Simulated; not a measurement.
The numbers below are computed, except where a source is named.
Po80+, 4 electrons, occupied as [He] 2s2.

Level of theory: scalar-relativistic Kohn-Sham, PBEsol, spin-polarised, spherical densities, finite nucleus; Fermi nuclear charge, rms radius 5.5628 fm (a radial shooting solver on a logarithmic mesh with Libxc functionals).

Energy parts (eV):
total: -265087.06
kinetic: 330464.70
electron-nucleus: -599799.54
Hartree: 6367.36
exchange-correlation: -2119.58

Orbitals (lengths in bohr, moments of r in powers of bohr):
[
 {"orbital": "1s", "occ.": "2", "eigenvalue (eV)": "-103759.9", "<1/r>": "105.4"},
 {"orbital": "2s", "occ.": "2", "eigenvalue (eV)": "-25905.47", "<1/r>": "25.82"},
 {"orbital": "2p", "occ.": "0", "eigenvalue (eV)": "-23618.15", "<1/r>": "22.49"},
 {"orbital": "3s", "occ.": "0", "eigenvalue (eV)": "-11039.96", "<1/r>": "10.78"}
]

The highest occupied level is 2s at -25905 eV. The density falls to 0.001 e/bohr^3 at r = 0.25 bohr. Summed over all electrons, <r^2> = 0.01005 bohr^2, which gives a Langevin (diamagnetic) susceptibility term of -0.00796 x 10^-6 cm^3/mol. The electron density at the nucleus is 3.405e+06 e/bohr^3 (large components only).

Cost: the calculation behind this took 0.07 s of wall time on one thread (processor not recorded).
